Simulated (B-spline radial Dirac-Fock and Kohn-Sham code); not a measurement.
ΔSCF core binding energies without Breit or QED terms, calculated with a B-spline atomic structure program.

A sound run for Lr⁶⁺, configuration [Rn] 5f11: The ground state converged in 11 iterations, with total energy -37698.76373 Ha, virial ratio 1.76041 and highest orbital energy -102.82 eV. ΔSCF binding energies: K (1s) 154157.8 eV, L3 (2p3/2) 22541.1 eV, M5 (3d5/2) 4987.2 eV.

A second run, with one unsound setting: The ground state converged in 10 iterations, with total energy -25992.84062 Ha, virial ratio 1.67671 and highest orbital energy -42.73 eV. ΔSCF binding energies: K (1s) 98987.1 eV, L3 (2p3/2) 18115.4 eV, M5 (3d5/2) 6755.2 eV.

```
iter   energy (Ha)        error
   1   -25524.05499313  2.50e+01
   2   -25937.67582974  9.11e+00
   3   -25985.46725446  3.99e+00
   4   -25992.03517763  1.53e+00
   5   -25992.71498974  4.37e-01
   6   -25992.84055788  1.06e-02
   7   -25992.84061700  2.40e-03
   8   -25992.84062037  8.73e-05
   9   -25992.84062039  3.69e-06
  10   -25992.84062039  3.31e-07
```

Problem. Which fault fits the second run best?
A. too few iterations
B. speed of light below Z
C. mesh too coarse
D. tolerance below the noise

Solution. C. The input had h = 2.0: h is too large to resolve the orbitals.
